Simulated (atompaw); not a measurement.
## Pseudopotential generation for Er: PAW (atompaw), PBEsol, scalar-relativistic.

Er, PAW, made with atompaw 4.2.0.5 (PBEsol, scalar-relativistic). Core [Kr] 4d10 4f11, reference 5s2 5p6 5d1 6s2 6p0. Waves: 5s (bound): rc 2.30 bohr; 6s (bound): rc 1.75 bohr; 5p (bound): rc 2.30 bohr; 6p (bound, empty): rc 2.30 bohr; 5d (bound): rc 2.30 bohr; 5d channel at 0.45 Ry: rc 2.30 bohr; 5f channel at 0.3 Ry: rc 2.15 bohr; 5f channel at 2.15 Ry: rc 2.30 bohr. Local part: troulliermartins scheme with l = 4 at 0 Ry, radius 2.00 bohr. Core correction: smooth core density matched at 2.05 bohr. Augmentation charge: sinc compensation charge, radius 1.65 bohr; PAW radius 2.30 bohr; waves and projectors: custom polynom2 7 10 vanderbiltortho.

All-electron outer shells of the reference configuration (PBEsol, scalar-relativistic, ld1.x):

```
shell  level (eV)  outermost node (bohr)  outermost maximum (bohr)
   4d     -172.49                   0.25                      0.51
   5s      -56.05                   0.60                      1.10
   5p      -29.77                   0.65                      1.26
   4f       -9.51                      –                      0.51
   6s       -4.43                   1.49                      3.18
   5d       -2.11                   0.73                      1.88
   6p       -1.31                   1.81                      4.40
```

(1) Estimate the cutoffs (Ry, on a coarse ladder) from which the occupation-weighted sum of valence levels, in a spherical-Bessel basis at the reference potential, stays within 10 and 1 mRy of its value at 400 Ry.

(2) What does a ghost test show?

(3) Is the overlap operator S = 1 + Σ q|β⟩⟨β| positive definite (Bessel basis up to 400 Ry)?

Results:

(1) 21 Ry and 25 Ry.

(2) Ghost state, extra bound levels that the all-electron valence spectrum of the same l lacks: f at -3.7 eV. A true bound ghost makes a file unfit for plane-wave use. The logarithmic derivative shows an extra or strongly shifted pseudo pole above the reference energy (s near 0.96 Ry).

(3) Yes: its lowest eigenvalue is 0.44 (s channel).

Time and hardware: the atompaw run behind this took 24 s on one thread (processor not recorded).
